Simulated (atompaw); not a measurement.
# Logarithmic derivatives: Fe (Z = 26), PAW (atompaw)

| Item | Value |
| --- | --- |
| Element | iron |
| Generator | atompaw 4.2.0.5 |
| Type | PAW |
| Functional | PBE |
| Relativity | scalar-relativistic |
| Frozen core | [Ne] 3s2 |
| Valence charge | 14 |
| Reference configuration | 3p6 3d6 4s2 4p0 |
| Partial waves | 4s (bound): rc 1.85 bohr; 4s channel at 0.25 Ry: rc 1.85 bohr; 3p (bound): rc 1.50 bohr; 4p (bound, empty): rc 1.85 bohr; 3d (bound): rc 1.85 bohr; 3d channel at 4.25 Ry: rc 1.05 bohr |
| Local potential | bessel scheme, radius 1.60 bohr |
| Core correction | smooth core density matched at 0.95 bohr |
| Augmentation charge | sinc compensation charge, radius 1.50 bohr; PAW radius 1.85 bohr; waves and projectors: custom rrkj vanderbiltortho |

The phase is arctan(r·u′/u) with u = r·R(r), unwrapped; energies in Ry, scanned from -6 to 5 Ry. A pole is an energy at which the radial function vanishes at the test radius. The pseudo phase is shifted by a multiple of π to meet the all-electron one at the reference energy, and phase errors are pseudo minus all-electron; the curves can meet again beyond the range given. Levels narrower than the energy grid can be missing from the lists of poles.

Task: For each channel, where are the poles, and over which energies does the pseudopotential scatter like the atom?

Result:

```
channel  radius (bohr)  reference energy (Ry)  poles, all-electron  poles, pseudo  unbroken range about the reference energy with phases within 0.05 rad  phase error 1 Ry above the reference energy (rad)
      s           1.85                  -0.39                 none          -2.50                                                             above -2.4                                             +0.000
      p           1.85                  -0.10                -4.20          -4.20                                                        the whole range                                             +0.002
      d           1.85                  -0.55                 0.01           0.01                                                        the whole range                                             +0.002
```

Note: ghost state, extra bound levels that the all-electron valence spectrum of the same l lacks: s at -33.9 eV. A true bound ghost makes a file unfit for plane-wave use.

Phases in the p channel:

```
E (Ry)  all-electron  pseudo
 -6.00         1.290   1.291
 -5.76         1.272   1.273
 -5.52         1.247   1.248
 -5.28         1.207   1.208
 -5.04         1.131   1.132
 -4.80         0.914   0.916
 -4.56        -0.466  -0.465
 -4.32        -1.461  -1.461
 -4.08        -1.632  -1.632
 -3.84        -1.700  -1.700
 -3.60        -1.739  -1.738
 -3.36        -1.766  -1.766
 -3.12        -1.788  -1.787
 -2.88        -1.807  -1.806
 -2.64        -1.824  -1.823
 -2.40        -1.841  -1.840
 -2.16        -1.858  -1.857
 -1.92        -1.875  -1.875
 -1.68        -1.894  -1.894
 -1.44        -1.914  -1.914
 -1.20        -1.936  -1.936
 -0.96        -1.961  -1.961
 -0.72        -1.989  -1.989
 -0.48        -2.022  -2.022
 -0.24        -2.060  -2.060
  0.00        -2.105  -2.105
  0.24        -2.160  -2.160
  0.48        -2.228  -2.228
  0.72        -2.313  -2.313
  0.96        -2.422  -2.421
  1.20        -2.563  -2.560
  1.44        -2.744  -2.737
  1.68        -2.968  -2.957
  1.92        -3.223  -3.207
  2.16        -3.482  -3.462
  2.40        -3.714  -3.692
  2.64        -3.903  -3.881
  2.88        -4.051  -4.030
  3.12        -4.166  -4.146
  3.36        -4.255  -4.237
  3.60        -4.326  -4.308
  3.84        -4.383  -4.366
  4.08        -4.430  -4.414
  4.32        -4.469  -4.453
  4.56        -4.502  -4.486
  4.80        -4.531  -4.515
```

Timing: the atompaw run behind this took 6.2 s of wall time on one thread (processor not recorded).
